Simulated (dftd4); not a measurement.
C6H14N (SMILES CC(C)[N]C(C)C), doublet, at a GFN2-xTB geometry; D4 for wb97x (dftd4 4.2.0).

The dftd4 input:
```
$ dftd4 mol.xyz --func wb97x --charge 0 --json dftd4.json --noedisp --grad

# file mol.xyz
21

C      1.96947694     1.05432137     0.54530819
C      1.17697273    -0.25046949     0.30043044
C      2.04005268    -1.22158583    -0.51083150
N      0.01886274     0.06917436    -0.43041725
C     -1.20162817     0.16005189     0.26216668
C     -2.00560650     1.34790849    -0.27517439
C     -1.99417056    -1.14487901     0.01816032
H      2.19752535     1.52100643    -0.40856446
H      1.37713699     1.74408608     1.14180353
H      2.89349561     0.82819403     1.07115371
H      0.94677333    -0.69003066     1.29210351
H      1.51147537    -2.16124626    -0.64982481
H      2.97724953    -1.41420536     0.00556632
H      2.24630767    -0.79444006    -1.48770249
H     -1.06288572     0.26421772     1.35739326
H     -2.98598019     1.38218787     0.19365319
H     -2.12192655     1.25057648    -1.35047327
H     -1.48003014     2.27656372    -0.06770443
H     -1.44546084    -1.99464657     0.41723600
H     -2.13362200    -1.28665697    -1.04960668
H     -2.96268030    -1.08191145     0.50752885
```

Question: What does dftd4 print? Leave out banner, timings and long lists.

Answer: 
```
                    ____  _____ _____     ____  _  _
      -------------|  _ \|  ___|_   _|---|  _ \| || |------------
     |             | | | | |_    | | ___ | | | | || |_           |
     |             | |_| |  _|   | ||___|| |_| |__   _|          |
     |             |____/|_|     |_|     |____/   |_|            |
     |             ===================================           |
     |            E. Caldeweyher, S. Ehlert & S. Grimme          |
     |          Mulliken Center for Theoretical Chemistry        |
     |                    University of Bonn                     |
      -----------------------------------------------------------

Rational (Becke-Johnson) damping: wb97x-D4-ATM
---------------------
  s6         1.0000
  s8         0.5093
  s9         1.0000
  a1         0.0662
  a2         5.4487
 alp        16.0000
--------------------

Dispersion energy:      -2.8257271172740E-02 Eh

Gradient norm:           2.4142498661488E-03 Eh/a0
--------------------------------------------------
     #    Z           dE/dx      dE/dy      dE/dz
--------------------------------------------------
     1    6 C     6.947E-04  6.595E-04  3.401E-04
     2    6 C     7.008E-04 -9.795E-05  1.659E-04
     3    6 C     6.210E-04 -6.722E-04 -3.164E-04
     4    7 N     1.373E-05  5.035E-05 -3.133E-04
     5    6 C    -7.137E-04  5.074E-05  1.278E-04
     6    6 C    -6.009E-04  7.459E-04 -1.421E-04
     7    6 C    -7.120E-04 -7.232E-04  5.622E-05
     8    1 H     1.403E-04  1.799E-04 -5.050E-06
     9    1 H     1.750E-04  1.883E-04  1.173E-04
    10    1 H     1.346E-04  1.305E-04  1.002E-04
    11    1 H     1.236E-04 -5.532E-05  1.252E-04
    12    1 H     1.446E-04 -1.905E-04 -8.068E-05
    13    1 H     1.337E-04 -1.543E-04 -3.584E-05
    14    1 H     1.188E-04 -1.163E-04 -1.394E-04
    15    1 H    -1.346E-04  1.507E-05  1.252E-04
    16    1 H    -1.323E-04  1.596E-04  2.958E-06
    17    1 H    -1.081E-04  1.557E-04 -1.056E-04
    18    1 H    -1.398E-04  2.081E-04 -2.910E-05
    19    1 H    -1.817E-04 -2.131E-04  3.713E-05
    20    1 H    -1.369E-04 -1.674E-04 -7.301E-05
    21    1 H    -1.409E-04 -1.534E-04  4.250E-05
--------------------------------------------------

Virial:
--------------------------------------------------
      component           x          y          z
--------------------------------------------------
          x       2.046E-02 -6.459E-04  6.640E-04
          y      -6.459E-04  1.239E-02  1.490E-03
          z       6.640E-04  1.490E-03  3.211E-03
--------------------------------------------------

[Info] Dispersion results written to 'dftd4.txt'
[Info] JSON dump of results written to 'dftd4.json'
```
